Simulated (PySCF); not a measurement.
Isomers of C8H7F3O, one GFN2-xTB conformer each. Single-point energies are computed at PBE0/pcSseg-1 (PySCF, gas phase, no added dispersion term), electronic only.

```tsv
SMILES	GFN2-xTB relative energy (kJ/mol)
FC1=CCC(OC(F)F)=CC=C1	161.4
C=C1C=C(C(F)(F)F)/C1=C\OC	314.8
O=C1C=C[C@H](C(F)=C(F)F)CC1	197.5
C=C1C(C(F)(F)F)=C/C1=C/OC	312.6
Cc1cccc(OC(F)(F)F)c1	0.0
O[C@@H](c1ccccc1)C(F)(F)F	81.0
```

Conformers: `[F:1][C:2]1=[CH:3][CH2:4][C:5]([O:6][CH:7]([F:8])[F:9])=[CH:10][CH:11]=[CH:12]1` with C4–C5–O6–C7 -158°, C5–O6–C7–F8 -84°, C2–C3–C4–C5 67°, C3–C4–C5–O6 111°, C5–C10–C11–C12 33°, F1–C2–C12–C11 147°; `[CH2:1]=[C:2]1[CH:3]=[C:4]([C:5]([F:6])([F:7])[F:8])/[C:9]1=[CH:10]\[O:11][CH3:12]` with C9–C10–O11–C12 180°; `[O:1]=[C:2]1[CH:3]=[CH:4][C@H:5]([C:6]([F:7])=[C:8]([F:9])[F:10])[CH2:11][CH2:12]1` with C4–C5–C6–F7 -62°, O1–C2–C3–C4 180°, C3–C4–C5–C6 147°, C4–C5–C11–C12 -53°, C5–C11–C12–C2 58°; `[CH2:1]=[C:2]1[C:3]([C:4]([F:5])([F:6])[F:7])=[CH:8]/[C:9]1=[CH:10]/[O:11][CH3:12]` with C9–C10–O11–C12 180°; `[CH3:1][c:2]1[cH:3][cH:4][cH:5][c:6]([O:7][C:8]([F:9])([F:10])[F:11])[cH:12]1` with C5–C6–O7–C8 0°; `[OH:1][C@@H:2]([c:3]1[cH:4][cH:5][cH:6][cH:7][cH:8]1)[C:9]([F:10])([F:11])[F:12]` with H–O1–C2–C3 -177°, O1–C2–C3–C4 32°.

Problem. What does PBE0/pcSseg-1 give for the same structures?

Solution. 
| SMILES | PBE0/pcSseg-1 E (Eh) | PBE0/pcSseg-1 (kJ/mol) | GFN2-xTB (kJ/mol) | point group |
| --- | --- | --- | --- | --- |
| Cc1cccc(OC(F)(F)F)c1 | -683.04289 | 0.0 | 0.0 | – |
| O[C@@H](c1ccccc1)C(F)(F)F | -683.03792 | 13.0 | 81.0 | C1 |
| FC1=CCC(OC(F)F)=CC=C1 | -682.97778 | 170.9 | 161.4 | C1 |
| O=C1C=C[C@H](C(F)=C(F)F)CC1 | -682.97090 | 189.0 | 197.5 | C1 |
| C=C1C(C(F)(F)F)=C/C1=C/OC | -682.92343 | 313.6 | 312.6 | near Cs |
| C=C1C=C(C(F)(F)F)/C1=C\OC | -682.92176 | 318.0 | 314.8 | Cs |

Both levels put the same isomer lowest; measured from each level's own lowest isomer, the values differ by up to 68.0 kJ/mol (O[C@@H](c1ccccc1)C(F)(F)F: 81.0 against 13.0). As drawn, the lowest has an aromatic ring, which the highest lacks; the highest has a four-membered ring and a C=C bond outside aromatic rings, which the lowest lacks. Neighbours about 10 kJ/mol apart or less (C=C1C(C(F)(F)F)=C/C1=C/OC and C=C1C=C(C(F)(F)F)/C1=C\OC) can change places with a better method, another conformer or zero-point energy.

Problem. Which frontier levels, dipoles and rotational constants go with these structures?

Solution. 
```tsv
SMILES	HOMO (eV, PBE0/pcSseg-1)	LUMO (eV)	dipole (D)	A, B, C (MHz)
Cc1cccc(OC(F)(F)F)c1	-7.36	-0.59	3.17	2306, 514.7, 455.0
O[C@@H](c1ccccc1)C(F)(F)F	-7.48	-0.52	1.41	1874, 631.1, 579.6
FC1=CCC(OC(F)F)=CC=C1	-6.92	-1.47	1.37	1976, 490.6, 445.3
O=C1C=C[C@H](C(F)=C(F)F)CC1	-7.39	-1.83	2.26	2386, 444.8, 431.8
C=C1C(C(F)(F)F)=C/C1=C/OC	-6.46	-1.38	5.25	2526, 415.4, 381.2
C=C1C=C(C(F)(F)F)/C1=C\OC	-6.40	-1.45	3.76	1000, 848.3, 500.6
```

Problem. As an exercise, what shares would exp(−E/RT) give at 298.15 K from these electronic energies alone (no entropy, no degeneracies)?

Solution. RT = 2.479 kJ/mol: Cc1cccc(OC(F)(F)F)c1 99.5 %, O[C@@H](c1ccccc1)C(F)(F)F 0.5 %, FC1=CCC(OC(F)F)=CC=C1 under 0.1 %, O=C1C=C[C@H](C(F)=C(F)F)CC1 under 0.1 %, C=C1C(C(F)(F)F)=C/C1=C/OC under 0.1 %, C=C1C=C(C(F)(F)F)/C1=C\OC under 0.1 %.

Cost: 6 timed runs behind this (PBE0/pcSseg-1 NMR shielding; inputs of 19 atoms) needed 38 to 90 s of wall time each (median 53 s), on one thread of Arm Neoverse N1 (where recorded). Some hosts were shared with other jobs.
